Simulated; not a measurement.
Reactions of ClHMgO, SMILES `[OH][Mg][Cl]`.

Isolated molecules relaxed with PBE0-D4/def2-TZVP; ΔE leaves out vibrations. CBS: MP2 limit from def2 TZ/QZ plus the TZ coupled-cluster correction, frozen cores. This one scheme is used for every species. Functionals use def2-TZVPP. B3LYP here is the variant with VWN-RPA as its local correlation; programs differ in this. def2 core potentials past Kr. For Br, In, Mg outer-core shells are correlated without core-valence functions, which leaves a few kJ/mol of doubt a bond. Scalar relativity is left out up to krypton. One conformer a species, not always the lowest.

```json
{"reaction": "`[OH][Mg][Cl]` + `CC(C)[Si](Cl)(Cl)Cl` → `C[CH](C)[Mg][Cl]` + `O[Si](Cl)(Cl)Cl`", "B3LYP-D4 (kJ/mol)": "63", "CCSD/CBS(def2) (kJ/mol)": "65", "PBE-D4 (kJ/mol)": "58"}
{"reaction": "`[OH][Mg][Cl]` + `B1C[SiH2]1` → `[OH][MgH]` + `ClB1C[SiH2]1`", "B3LYP-D4 (kJ/mol)": "108", "CCSD/CBS(def2) (kJ/mol)": "120", "PBE-D4 (kJ/mol)": "98"}
{"reaction": "`[OH][Mg][Cl]` + `C[N](C)[In]([NH2])[Cl]` → `C[N](C)[Mg][OH]` + `[NH2][In]([Cl])[Cl]`", "B3LYP-D4 (kJ/mol)": "48", "CCSD/CBS(def2) (kJ/mol)": "55", "PBE-D4 (kJ/mol)": "45"}
{"reaction": "`[OH][Mg][Cl]` + `[F][In]([F])[O][SiH3]` → `[OH][Mg][O][SiH3]` + `[F][In]([F])[Cl]`", "B3LYP-D4 (kJ/mol)": "-29", "CCSD/CBS(def2) (kJ/mol)": "-27", "PBE-D4 (kJ/mol)": "-27"}
{"reaction": "`[OH][Mg][Cl]` + `NN([SiH3])[SiH3]` → `[SiH3][N]([SiH3])[Mg][Cl]` + `NO`", "B3LYP-D4 (kJ/mol)": "79", "CCSD/CBS(def2) (kJ/mol)": "77", "PBE-D4 (kJ/mol)": "71"}
{"reaction": "`[OH][Mg][Cl]` + `BB(C)CC` → `C[CH2][Mg][Cl]` + `BB(C)O`", "B3LYP-D4 (kJ/mol)": "17", "CCSD/CBS(def2) (kJ/mol)": "23", "PBE-D4 (kJ/mol)": "9"}
{"reaction": "`[OH][Mg][Cl]` + `CSC(=N)N` → `C[S][Mg][OH]` + `N=C(N)Cl`", "B3LYP-D4 (kJ/mol)": "99", "CCSD/CBS(def2) (kJ/mol)": "104", "PBE-D4 (kJ/mol)": "92"}
{"reaction": "`[OH][Mg][Cl]` + `O[Si@@H](Cl)N[Si@@H](O)Cl` → `[Cl][Mg][Cl]` + `O[SiH](O)N[SiH](O)Cl`", "B3LYP-D4 (kJ/mol)": "-88", "CCSD/CBS(def2) (kJ/mol)": "-87", "PBE-D4 (kJ/mol)": "-83"}
{"reaction": "`[OH][Mg][Cl]` + `[Br][Al]1[CH2][CH2]1` → `[OH][Mg][Br]` + `[Cl][Al]1[CH2][CH2]1`", "B3LYP-D4 (kJ/mol)": "-7", "CCSD/CBS(def2) (kJ/mol)": "-7", "PBE-D4 (kJ/mol)": "-6"}
{"reaction": "`[OH][Mg][Cl]` + H–F → `[F][Mg][Cl]` + H₂O", "B3LYP-D4 (kJ/mol)": "-60", "CCSD/CBS(def2) (kJ/mol)": "-56", "PBE-D4 (kJ/mol)": "-62"}
```

Problem. Give the CCSD(T)/CBS values in the same order. (Best estimate.)

Solution. The program gave: 65, 117, 55, -26, 74, 21, 103, -86, -7, -56 kJ/mol.

Largest T1 diagnostic: 0.017, for `[F][In]([F])[O][SiH3]`.

Wall times of runs on species here (2 to 15 atoms): PBE-D4/def2-TZVPP single point (31 runs), 0.2 to 14 s each on 2 to 4 threads, plus one NVIDIA H100 GPU for 4 of the runs; B3LYP-D4/def2-TZVPP single point (31 runs), 0.25 to 23 s each on 2 to 4 threads, plus one NVIDIA H100 GPU for 4 of the runs; PBE0-D4/def2-TZVP relaxation (31 runs), 0.76 s to 2.5 min each on 2 to 4 threads, plus one NVIDIA H100 GPU for 4 of the runs; PBE0-D4/def2-TZVP vibrational analysis (26 runs), 0.8 s to 11 min each on 2 to 4 threads, plus one NVIDIA H100 GPU for one of the runs. They ran on various AMD EPYC, Arm Neoverse and Intel Xeon processors (where recorded). Some hosts and some GPUs were shared, and the program was a development build.
